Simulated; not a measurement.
Results of a calculation; reference values are marked as such.
All-electron atom: the zinc ion Zn+ in [Ar] 3d10 4p1 (not the ground configuration).

Code: a radial shooting solver on a logarithmic mesh with Libxc functionals. Model: Dirac Kohn-Sham, BLYP, spin-unpolarised, spherical densities, finite nucleus; open shells fill j = l - 1/2 first; Fermi nuclear charge, rms radius 3.9283 fm.

Energy parts (Ry):
total: -3591.70943
kinetic: 3658.58826
electron-nucleus: -8640.56286
Hartree: 1533.61586
exchange-correlation: -143.35068

Orbitals (lengths in bohr, moments of r in powers of bohr; r(max) is where P^2 peaks; r(90%) holds 90 % of the orbital's charge):
| orbital | occ. | eigenvalue (Ry) | <r^4> | r(max) | r(90%) | small-component weight |
|---|---|---|---|---|---|---|
| 1s1/2 | 2 | -700.9784 | 0.00002982 | 0.03291 | 0.0899 | 1.17e-02 |
| 2s1/2 | 2 | -85.94437 | 0.006327 | 0.1893 | 0.350 | 2.24e-03 |
| 2p1/2 | 2 | -75.80562 | 0.004510 | 0.1501 | 0.321 | 2.23e-03 |
| 2p3/2 | 4 | -74.04919 | 0.004778 | 0.1529 | 0.326 | 2.19e-03 |
| 3s1/2 | 2 | -10.31965 | 0.4710 | 0.5882 | 1.02 | 4.98e-04 |
| 3p1/2 | 2 | -7.11188 | 0.6180 | 0.5867 | 1.09 | 4.49e-04 |
| 3p3/2 | 4 | -6.88633 | 0.6577 | 0.5949 | 1.11 | 4.38e-04 |
| 3d3/2 | 4 | -1.59170 | 3.108 | 0.5637 | 1.56 | 2.99e-04 |
| 3d5/2 | 6 | -1.56514 | 3.227 | 0.5668 | 1.57 | 2.96e-04 |
| 4p1/2 | 1 | -0.64872 | 195.4 | 2.460 | 4.65 | 2.99e-05 |
| 4p3/2 | 0 | -0.63871 | 204.8 | 2.496 | 4.70 | 2.93e-05 |

The highest occupied level is 4p1/2 at -8.826 eV. The electron density at the nucleus is 2.507e+04 e/bohr^3.

Timing: the calculation behind this took 0.1 s on one thread (processor not recorded).
